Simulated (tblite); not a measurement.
C$_{3}$H$_{9}$OSi, charge +1, singlet, geometry from GFN2-xTB (a state made from the parent by changing its charge); tblite 0.6.0 with GFN1-xTB.

Input for tblite:
```
$ tblite run mol.xyz --method gfn1 --charge 1 --spin 0 --guess eeq --json tblite.json --no-restart

# file mol.xyz
14

C      2.19090176    -0.87142099     0.22398018
O      1.08955479     0.01458566     0.21356373
Si    -0.45273702     0.16136378    -0.04972448
C     -0.92834794     1.93863892     0.29234479
C     -1.51413006    -1.28016632    -0.61479733
H      2.20341066    -1.48596167    -0.67462738
H      2.13813902    -1.50946644     1.10565763
H      3.09467653    -0.26486022     0.26786336
H     -1.37996895     2.40672912    -0.58092587
H     -1.65873895     2.00819984     1.09705599
H     -0.05426394     2.52734936     0.57817808
H     -1.41579209    -2.13699941     0.05622657
H     -1.22447893    -1.62162649    -1.61135523
H     -2.57164617    -1.02145209    -0.65960617
```

Q: What does tblite print? Leave out banner, timings and long lists.

A: 
```
xTB calculator
 | screened Coulomb repulsion
 | Coulomb electrostatics
 |  * isotropic Klopman-Ohno-Mataga-Nishimoto electrostatics
 |  * onsite third-order electrostatics
 | DFT-D3(BJ) dispersion correction

halogen bonding energy    0.0000000000000E+00 Eh
repulsion energy          2.0931277571985E-01 Eh
dispersion energy        -4.4688713835998E-03 Eh
number of electrons       3.0000000000000E+01 e
integral cutoff           2.8146159136829E+01 bohr

------------------------------------------------------------
  cycle        total energy    energy error   density error
------------------------------------------------------------
      1     -17.33528877382  -1.7540133E+01   5.3557897E-01
      2     -17.35686153398  -2.1572760E-02   3.1570467E-01
      3     -17.33213261403   2.4728920E-02   7.8553683E-02
      4     -17.35975585226  -2.7623238E-02   1.8425860E-02
      5     -17.36105729725  -1.3014450E-03   6.4206182E-03
      6     -17.36114769682  -9.0399574E-05   3.7738512E-03
      7     -17.36122928830  -8.1591484E-05   9.6572218E-04
      8     -17.36123466762  -5.3793114E-06   9.1754700E-05
      9     -17.36123471051  -4.2889749E-08   2.2789881E-05
     10     -17.36123471246  -1.9503474E-09   1.4401231E-06
------------------------------------------------------------

electronic energy        -1.7566078616792E+01 Eh
total energy             -1.7361234712456E+01 Eh

Post processing:
 | Mayer-Wiberg bond orders

[Info] JSON dump of results written to 'tblite.json'
```
